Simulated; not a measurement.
Pa62+, 29 electrons, occupied as [Ar] 3d10 4s1 (the NIST ground configuration).

Method: non-relativistic Kohn-Sham, LB94 model potential, spin-polarised, spherical densities, point nucleus; open shells are filled with parallel spins first (spin-orbit coupling, left out, can overturn this in heavy ions); relativity is left out, which matters for an element this heavy; computed with a radial shooting solver on a logarithmic mesh with Libxc functionals.

Energy parts (eV):
part                   energy
kinetic             591978.94
electron-nucleus  -1268964.82
Hartree              92971.49
(The LB94 potential has no energy functional, so no total or exchange-correlation energy is given.)

Orbitals (lengths in bohr, moments of r in powers of bohr; <r^-3> diverges for s and p1/2; r(max) is where P^2 peaks):
orbital  occ.  eigenvalue (eV)   r(max)       <r^4>      <r>  <r^-3>
1s up       1        -102237.1  0.01103   3.411e-07  0.01660       -
1s down     1        -102235.0  0.01103   3.411e-07  0.01661       -
2s up       1        -20771.96  0.05960  0.00005275  0.06933       -
2s down     1        -20770.93  0.05961  0.00005275  0.06933       -
2p up       3        -20238.32  0.04611  0.00003262  0.05844   27450
2p down     3        -20237.51  0.04611  0.00003262  0.05844   27450
3s up       1        -7795.614   0.1595    0.001538   0.1692       -
3s down     1        -7796.702   0.1595    0.001543   0.1693       -
3p up       3        -7543.438   0.1492    0.001319   0.1601    6507
3p down     3        -7544.256   0.1493    0.001324   0.1602    6499
3d up       5        -7083.647   0.1158   0.0008206   0.1383    1186
3d down     5        -7083.809   0.1158   0.0008235   0.1384    1185
4s up       1        -4050.557   0.3213     0.01813   0.3202       -
4s down     0        -4060.657   0.3213     0.01804   0.3198       -

The highest occupied level is 4s up at -4050.6 eV. The configuration is held as typed, so some empty levels lie below it. The density falls to 0.001 e/bohr^3 at r = 0.73 bohr.

Time and hardware: the calculation behind this took 0.11 s (wall time) on one thread (processor not recorded).
